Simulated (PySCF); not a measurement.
Precursor series Zr Cl-CH3. Isolated molecules, 0 K electronic values unless said otherwise. One relaxed conformer stands for each flexible species; it need not be the lowest.

The charge on the central atom (Mulliken) from two functionals at the same geometries (BP86-D3(BJ)/def2-SVP), both in PySCF: PBE-D3(BJ)/def2-TZVP and B3LYP-D3(BJ)/def2-TZVP. B3LYP has the VWN-RPA correlation part, as in Gaussian. 

| species | B3LYP-D3(BJ)/def2-TZVP (e) |
|---|---|
| 0 of 4 Cl replaced by CH3 ([Zr(Cl)4]) | 1.32 |
| 2 of 4 Cl replaced by CH3 ([Zr(Cl)2(CH3)2]) | 1.34 |
| 3 of 4 Cl replaced by CH3 ([Zr(Cl)(CH3)3]) | 1.42 |
| 4 of 4 Cl replaced by CH3 | 1.51 |

**Question.** What does PBE-D3(BJ)/def2-TZVP give for each?

**Answer.** 
- 0 of 4 Cl replaced by CH3 ([Zr(Cl)4]): 1.20
- 2 of 4 Cl replaced by CH3 ([Zr(Cl)2(CH3)2]): 1.22
- 3 of 4 Cl replaced by CH3 ([Zr(Cl)(CH3)3]): 1.30
- 4 of 4 Cl replaced by CH3: 1.40
Over these rows, drawn at random from the members with no instability flagged (it was tested for open shells, ions and some series alone), PBE minus B3LYP-D3(BJ): mean -0.12 e, from -0.12 e to -0.11 e.
